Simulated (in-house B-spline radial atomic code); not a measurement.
How G0W0 and RPA depend on the start: Fl3+

Configuration [Rn] 5f14 6d10 7s1, highest spin. Computed with an all-electron radial atomic-structure program (B-spline basis): all electrons, scalar-relativistic (spin-free one-electron X2C), finite nucleus, each spin shell either full or empty, empty states to l = 9 with an (l + 1/2)⁻⁴ tail; G0W0 by contour deformation at full frequency.

The configuration is carried over from the isoelectronic series.

Without the two-electron picture change, the correlation of inner shells comes somewhat too large for so heavy an element.

RPA overbinds a lone outer s electron by self-correlation, and G0W0 tends to as well.

```csv
start,mean-field 7s up (eV),G0W0 (eV),QP weight,RPA correlation (Eh)
Hartree-Fock,-44.86,?,?,?
LDA VWN5,-41.35,-46.09,0.712,-11.04
PBE,-41.02,-46.01,0.706,-11.034
PBE0,-42.25,-46.47,0.926,-10.872
r2SCAN,-41.49,-46.20,0.816,-10.924
HSE06,-41.81,-46.43,0.909,-10.884
B3LYP (VWN-RPA),-42.07,-46.51,0.908,-10.906
SCAN,-41.11,-46.18,0.804,-10.955
TPSS,-40.95,-46.05,0.737,-11.011
BHandHLYP,-43.35,-46.56,0.953,-10.722
CAM-B3LYP,-43.66,?,?,?
LC-wPBE,-44.88,-46.62,0.960,-10.866
wB97X,-44.35,-46.57,0.959,-10.826
PBEsol,-41.10,-46.03,0.711,-11.036
BLYP,-40.92,-45.95,0.642,-11.036
r2SCAN0,-42.64,-46.47,0.934,-10.798
```

(1) What G0W0 level, weight and RPA correlation energy follow from the Hartree-Fock start?

(2) What G0W0 level, weight and RPA correlation energy follow from the CAM-B3LYP start?

(3) How much of the dependence on the start does G0W0 remove?

Answers

(1) G0W0 level -46.47 eV, weight 0.969, RPA correlation -10.442 hartree.

(2) G0W0 level -46.66 eV, weight 0.949, RPA correlation -10.848 hartree.

(3) The mean-field levels span 3.96 eV and the G0W0 levels 0.704 eV.

Run times: 11 timed runs behind this needed 19 to 25 s of wall time each (median 24 s), on one thread (processor not recorded).
